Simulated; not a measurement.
Correlation energies from several functionals, in hartree. Species: Gd3+ [Xe] 4f7; Fr84+ [He] 2s1. Method: non-relativistic Kohn-Sham, LDA (Slater exchange, Perdew-Wang correlation), spin-polarised, spherical densities, point nucleus; computed with a radial shooting solver on a logarithmic mesh with Libxc functionals. Every spin shell is full or empty, so the densities are truly spherical. Functionals are evaluated on that one density, not self-consistently.

functional     Gd3+      Fr84+
PW92        -6.1720   -0.40845
VWN5        -6.1984   -0.40894
Chachiyo    -6.0900   -0.40585
PBE         -3.5186  -0.058691
LYP         -3.2253  -0.096975
P86         -3.9711   -0.35256
PW91        -3.7945  -0.099348
AM05        -5.7849   -0.35766
OP (B88)    -3.1525  -0.092280
TPSS        -3.5197  -0.057317
revTPSS     -3.5534  -0.059072
SCAN        -3.5461  -0.063621
r2SCAN      -3.5630  -0.063769
Tao-Mo      -3.4241  -0.041690

Time and hardware: of two timed runs behind this, the shorter needed 0.09 s of wall time and the longer 0.35 s, on one thread (processor not recorded).
